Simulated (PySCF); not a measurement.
Someone meant to run WB97X/def2-TZVP run with PySCF on H$_{2}$Zn, triplet, at a GFN2-xTB geometry (such geometries of metal compounds can be far from the true shape) (a higher spin typed on purpose: for a closed-shell molecule this is an excited state).

The PySCF input:
```python
from pyscf import gto, scf, dft

mol = gto.Mole()
mol.atom = '''
    Zn    0.006242    0.006223    0.095937
    H     0.089518   -1.191676   -1.379734
    H    -0.276783    1.004985   -1.498388
'''
mol.basis = 'def2-tzvp'
mol.charge = 0
mol.spin = 2
mol.verbose = 4
mol.build()

mf = dft.UKS(mol)
mf.xc = 'wb97x'
mf.omega = 0
mf.kernel()
```

The log (banner, timings and long lists left out):

```
PySCF version 2.14.0

[INPUT] verbose = 4
[INPUT] num. atoms = 3
[INPUT] num. electrons = 32
[INPUT] charge = 0
[INPUT] spin (= nelec alpha-beta = 2S) = 2
[INPUT] symmetry False subgroup None
[INPUT] Mole.unit = angstrom
[INPUT] Symbol           X                Y                Z      unit          X                Y                Z       unit  Magmom
[INPUT]  1 Zn     0.006242000000   0.006223000000   0.095937000000 AA    0.011795670470   0.011759765673   0.181294655212 Bohr   0.0
[INPUT]  2 H      0.089518000000  -1.191676000000  -1.379734000000 AA    0.169164503219  -2.251941269217  -2.607319384751 Bohr   0.0
[INPUT]  3 H     -0.276783000000   1.004985000000  -1.498388000000 AA   -0.523044065935   1.899146409296  -2.831542948335 Bohr   0.0

nuclear repulsion = 16.9261946151839
number of shells = 24
number of NR pGTOs = 111
number of NR cGTOs = 60
basis = def2-tzvp
ecp = {}

******** <class 'pyscf.dft.uks.UKS'> ********
method = UKS
initial guess = minao
damping factor = 0
level_shift factor = 0
DIIS = <class 'pyscf.scf.diis.CDIIS'>
diis_start_cycle = 1
diis_space = 8
diis_damp = 0
SCF conv_tol = 1e-09
SCF conv_tol_grad = None
SCF max_cycles = 50
direct_scf = True
direct_scf_tol = 1e-13
number electrons alpha = 17  beta = 15
XC library pyscf.dft.libxc version 7.1.2
    S. Lehtola, C. Steigemann, M. J. T. Oliveira, and M. A. L. Marques,  SoftwareX 7, 1–5 (2018)
XC functionals = wb97x
    J.-D. Chai and M. Head-Gordon,  J. Chem. Phys. 128, 084106 (2008)
radial grids:
    Treutler-Ahlrichs [JCP 102, 346 (1995); DOI:10.1063/1.469408] (M4) radial grids

becke partition: Becke, JCP 88, 2547 (1988); DOI:10.1063/1.454033
pruning grids: <function nwchem_prune>
grids dens level: 3
symmetrized grids: False
atomic radii adjust function: <function treutler_atomic_radii_adjust>
small_rho_cutoff = 0
Set gradient conv threshold to 3.16228e-05
tot grids = 40256
init E= -1834.7736017649

cycle= 1 E= -1835.72793334068  delta_E= -0.954  |g|= 1.64  |ddm|= 1.28
cycle= 2 E= -1835.89318983277  delta_E= -0.165  |g|= 1.24  |ddm|= 0.756
cycle= 3 E= -1836.08477328596  delta_E= -0.192  |g|= 0.0695  |ddm|= 0.327
cycle= 4 E= -1836.09087783125  delta_E= -0.0061  |g|= 0.0262  |ddm|= 0.132
cycle= 5 E= -1836.09229112911  delta_E= -0.00141  |g|= 0.00548  |ddm|= 0.0934
cycle= 6 E= -1836.09236085084  delta_E= -6.97e-05  |g|= 0.00176  |ddm|= 0.0237
cycle= 7 E= -1836.09236888482  delta_E= -8.03e-06  |g|= 0.000467  |ddm|= 0.0103
cycle= 8 E= -1836.09236937489  delta_E= -4.9e-07  |g|= 0.000181  |ddm|= 0.00213
cycle= 9 E= -1836.0923694871  delta_E= -1.12e-07  |g|= 8.87e-05  |ddm|= 0.000662
cycle= 10 E= -1836.09236952796  delta_E= -4.09e-08  |g|= 4.09e-05  |ddm|= 0.000432
cycle= 11 E= -1836.09236953821  delta_E= -1.02e-08  |g|= 1.49e-05  |ddm|= 0.000247
cycle= 12 E= -1836.09236953942  delta_E= -1.22e-09  |g|= 5.32e-06  |ddm|= 9.11e-05
cycle= 13 E= -1836.09236953951  delta_E= -8.64e-11  |g|= 1.86e-06  |ddm|= 2.08e-05
Extra cycle  E= -1836.09236953951  delta_E= -2.27e-12  |g|= 1.26e-06  |ddm|= 3.54e-06
converged SCF energy = -1836.09236953951  <S^2> = 2.1219201  2S+1 = 3.0802079
```

### Question
What went wrong, and how is it mended?

### Answer
mf.omega = 0 was set on a range-separated functional. The run ends without an error, but with the wrong result: -1836.09237 Eh against -1780.47042 Eh for the correct input (-55.62 Eh). Signs: <S^2> 2.12 in place of 2.02. Mend: drop the line.
```diff
 mf.xc = 'wb97x'
-mf.omega = 0
 mf.kernel()
```
